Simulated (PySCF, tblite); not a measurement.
Isomers of [C7H11OP2]- (charge -1), one GFN2-xTB conformer each. Single-point energies are computed at PBE0/pcSseg-1 (PySCF, gas phase, no added dispersion term), electronic only.

Question: Rank them by PBE0/pcSseg-1 energy, lowest first (kcal/mol).
A. `[CH3:1][O:2][c:3]1[p:4][c:5]([CH:6]([CH3:7])[CH3:8])[cH:9][p-:10]1` (charge -1) with C1–O2–C3–P4 -179°, P4–C5–C6–C7 59°
B. `[CH3:1][CH2:2][c:3]1[p:4][c:5]([O:6][CH3:7])[c:8]([CH3:9])[p-:10]1` (charge -1) with C1–C2–C3–P4 86°, P4–C5–O6–C7 1°
C. `[CH3:1][O:2][c:3]1[cH:4][p-:5][c:6]([CH:7]([CH3:8])[CH3:9])[p:10]1` (charge -1) with C1–O2–C3–C4 -179°, P5–C6–C7–C8 -61°

Answer: B (0.0), C (0.7), A (3.1).

Neighbours under 5.0 kcal/mol apart (CCc1pc(OC)c(C)[p-]1 and COc1c[p-]c(C(C)C)p1; COc1c[p-]c(C(C)C)p1 and COc1pc(C(C)C)c[p-]1) can change places with a better method, another conformer or zero-point energy. GFN2-xTB itself gives, in the same order: 1.3, 0.2, 0.0. GFN2-xTB puts COc1pc(C(C)C)c[p-]1 lowest instead; measured from each level's own lowest isomer, the values differ by up to 3.1 kcal/mol (COc1pc(C(C)C)c[p-]1: 0.0 against 3.1).

Q: What happens when harmonic zero-point energies from GFN2-xTB frequencies are added?

A: 
```csv
SMILES,ZPE (kcal/mol),electronic (kcal/mol),with ZPE (kcal/mol)
CCc1pc(OC)c(C)[p-]1,102.1,0.0,0.0
COc1c[p-]c(C(C)C)p1,102.3,0.7,0.9
COc1pc(C(C)C)c[p-]1,102.4,3.1,3.4
```

The zero-point energies span 0.3 kcal/mol. The order is unchanged.

Wall-clock times with 21 atoms in the input, where recorded: PBE0/pcSseg-1 NMR shielding in PySCF (3 runs), 43 s to 3.4 min each. They ran on one thread of Arm Neoverse V1 or Arm Neoverse V2 (where recorded). Some hosts were shared, so the times are rough.
